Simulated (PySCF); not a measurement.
## Level dependence for 1-fluoro-3-iodobenzene, C6H4FI

Geometry (Å), atoms numbered from 1 in this order:
```xyz
12

F    -1.5768   -2.0127    0.9425
C    -0.8367   -1.0073    0.4835
C    -1.4163    0.2453    0.3227
C    -0.6260    1.2863   -0.1589
C     0.7170    1.0832   -0.4747
C     1.2660   -0.1876   -0.3008
I     3.2880   -0.5171   -0.7680
C     0.4991   -1.2477    0.1797
H    -2.4683    0.3866    0.5749
H    -1.0638    2.2783   -0.2919
H     1.3275    1.9048   -0.8513
H     0.9106   -2.2474    0.3226
```

Two-component X2C with spin–orbit coupling, PySCF, PBE0-D3(BJ)/def2-SVP geometry. At PBE0/pcSseg-1 (x2c-TZVPall-2c with free s on I), spin–orbit X2C: σ(I, atom 7), ppm = 4633; σ(C6), ppm = 86.3; Vzz(I, atom 7), au = 12.349.

Task: How do these values move with PBE/pcJ-1 (dyall-v2z on I), spin–orbit X2C; B3LYP/pcJ-1 (dyall-v2z on I), spin–orbit X2C; BHandHLYP/pcJ-1 (dyall-v2z on I), spin–orbit X2C; KT2/pcJ-1 (dyall-v2z on I), spin–orbit X2C; PBE0/pcJ-1 (dyall-v2z on I), spin–orbit X2C?

Result: 
| level | σ(I, atom 7), ppm | σ(C6), ppm | Vzz(I, atom 7), au | basis functions |
| --- | --- | --- | --- | --- |
| PBE/pcJ-1 (dyall-v2z on I), spin–orbit X2C | 4469 | 79.7 | 12.051 | 350 |
| B3LYP/pcJ-1 (dyall-v2z on I), spin–orbit X2C | 4542 | 79.8 | 12.513 | 350 |
| BHandHLYP/pcJ-1 (dyall-v2z on I), spin–orbit X2C | 4754 | 87.7 | 12.853 | 350 |
| KT2/pcJ-1 (dyall-v2z on I), spin–orbit X2C | 4566 | 95.7 | 11.733 | 350 |
| PBE0/pcJ-1 (dyall-v2z on I), spin–orbit X2C | 4659 | 85.3 | 12.399 | 350 |

σ(I, atom 7), ppm: from 4469 (PBE/pcJ-1 (dyall-v2z on I), spin–orbit X2C) to 4754 (BHandHLYP/pcJ-1 (dyall-v2z on I), spin–orbit X2C). σ(C6), ppm: from 79.7 (PBE/pcJ-1 (dyall-v2z on I), spin–orbit X2C) to 95.7 (KT2/pcJ-1 (dyall-v2z on I), spin–orbit X2C). Vzz(I, atom 7), au: from 11.733 (KT2/pcJ-1 (dyall-v2z on I), spin–orbit X2C) to 12.853 (BHandHLYP/pcJ-1 (dyall-v2z on I), spin–orbit X2C).

Timing: 6 timed runs behind this (inputs of 12 atoms) needed 2.9 to 10 min of wall time each (median 7.1 min), on one thread of Arm Neoverse V1 or Arm Neoverse V2. For example: KT2/pcJ-1 I:dyall-v2z NMR shielding, 2.9 min; PBE/pcJ-1 I:dyall-v2z NMR shielding, 2.9 min; B3LYP/pcJ-1 I:dyall-v2z NMR shielding, 9.6 min; PBE0/pcJ-1 I:dyall-v2z NMR shielding, 10 min; BHandHLYP/pcJ-1 I:dyall-v2z NMR shielding, 10 min. Each time covers all that its run computed. The hosts were shared with other jobs.
